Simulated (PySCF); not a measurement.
**Dipole moment and polarisability of cis-RuI2(CO)4**

Species: cis-RuI2(CO)4, C4I2O4Ru (singlet state).
Geometry (PBE0-D3(BJ)/def2-SVP, Å), atoms numbered from 1 in this order:
```xyz
11
C4I2O4Ru angstrom
Ru     0.1016   -0.0064    0.0957
I      0.0277    0.0201    2.8380
C      0.2175   -0.0249   -1.8058
O      0.2731   -0.0368   -2.9405
I      2.8446   -0.0200    0.0240
C     -1.8001    0.0004    0.2091
O     -2.9348    0.0030    0.2642
C      0.2824    1.9386    0.2561
O      0.4149    3.0555    0.3753
C      0.2724   -1.9498    0.2884
O      0.3986   -3.0652    0.4263
```

Level: CAM-B3LYP/def2-SVPD (PySCF), static field, nuclei fixed, core orbitals frozen in the response. The polarisability tensor in these axes (au):

```
x   177.40  -0.26 -10.91
y    -0.26 144.93   0.40
z   -10.91   0.40 177.36
```

**Question.** Diagonalise the tensor; give its mean and Δα, where Δα² is half the sum of the squared differences of the eigenvalues.

**Answer.** Principal values 144.92, 166.47 and 188.30 au; mean 166.56 au = 24.68 Å³ = 27.46 × 10⁻⁴⁰ C²·m²/J; Δα = 37.56 au (23 % of the mean).

**Question.** What is the dipole moment, and where does it point?

**Answer.** (-3.03, -0.02, -3.03) D, 4.28 D in size, pointing from the negative to the positive side. Measured along this direction, the outermost atoms are I5 and I2 at the negative end and O7 and O4 at the positive end.

**Question.** Form Σ f/ω² (atomic units) for the 10 lowest TDDFT singlets, given as eV and f, and set it beside the mean polarisability, which is this sum over all singlets: 3.32, 0.0001; 3.40, 0.0004; 3.45, 0.0032; 3.51, 0.0000; 4.06, 0.0022; 4.07, 0.0443; 4.14, 0.0000; 4.21, 0.0011; 4.75, 0.0000; 4.82, 0.0000.

**Answer.** They add up to 2.36 au, 1.4 % of the 166.56 au; the largest single term is 1.98 au, from the state at 4.07 eV. Terms in order: 0.01, 0.03, 0.20, 0.00, 0.10, 1.98, 0.00, 0.04, 0.00, 0.00 au. Higher excitations give the rest. The strengths listed sum to 0.051.

**Question.** What would n − 1 = 2πNα be for an ideal gas of these molecules at 500 K and 1 atm, electronic part alone?

**Answer.** N = p/kT = 1.4678 × 10¹⁹ cm⁻³, so n − 1 = 2π × N × 24.68 × 10⁻²⁴ cm³ = 2276 × 10⁻⁶ at long wavelengths.

**Question.** How large is μ²/3kT at 298 K beside α?

**Answer.** In Gaussian units μ²/3kT = 148.62 Å³ against 24.68 Å³, a ratio of 6.02; the Debye molar polarisation (4π/3)N_A(α + μ²/3kT) is 437.2 cm³/mol, leaving out the vibrational part.

Geometry: PBE0-D3(BJ)/def2-SVP; no solvent, vibrations or thermal averaging. Atoms past krypton carry effective core potentials; spin–orbit coupling is left out.

The TDDFT CAM-B3LYP/def2-SVPD run behind this (11 atoms in its input) took 4 min on one thread of Arm Neoverse V1, with a peak memory of 1.7 GiB. The host was shared with other jobs, which can slow a run.
